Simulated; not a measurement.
Ideal-gas functions of CH2BBrO (`O=CBBr`) at 500 K and 1 bar, from a frequency run at PBE0-D4/def2-TZVP.

Molar mass 120.74 g/mol, point group C1 (symmetry number 1), electronic degeneracy 1, moments of inertia 20.12, 262.934, 268.412 u Å². Harmonic wavenumbers (cm⁻¹, unscaled): 62, 209, 256, 626, 769, 905, 992, 1094, 1405, 1771, 2694, 2874.

Use S(trans) = R[1.5 ln M + 2.5 ln T − 1.1517]; rotational temperatures θ = 24.2544 K / I; S(rot) = R[ln(√π/σ · √(T³/θAθBθC)) + 1.5]; for each mode x = 1.438777 ν̃/T, S = R[x/(eˣ − 1) − ln(1 − e⁻ˣ)] and H = RT x/(eˣ − 1); 1 cm⁻¹ = 0.0119627 kJ/mol; R = 8.31446 J/(mol·K).

Problem. By hand: the entropy, in J/(mol·K).

Solution. Translation 179.4. Rotation: θ = 1.2055, 0.0922, 0.0904 K, giving 113.9. Vibration, mode by mode: 22.66, 12.67, 11.04, 4.46, 3.22, 2.37, 1.94, 1.54, 0.75, 0.31, 0.03, 0.02, in all 61.0. Electronic 0.0. Sum 354.3 J/(mol·K).

Problem. By hand: H − E and G − E in kJ/mol, counted from the electronic energy.

Solution. Zero-point energy ½ × 13657 × 0.0119627 = 81.7; thermal vibration 14.9; translation, rotation and pV give 4 RT = 16.6. H − E = 113.2 kJ/mol, and G − E = 113.2 − 500 × 354.3/1000 = -64.0 kJ/mol.

Vibration gives 17 % of the entropy, 22.7 J/(mol·K) of it from the mode under 150 cm⁻¹: soft modes count most, and the harmonic formula is weakest for them. The sum counts one conformer and one mirror image; others add a mixing term.

Wall-clock times of runs on this molecule (6 atoms): PBE0-D4/def2-TZVP relaxation, 2.3 min; PBE0-D4/def2-TZVP vibrational analysis, 4.5 min. They ran on 2 threads of AMD EPYC 7571. The hosts were shared, and the program was a development build.
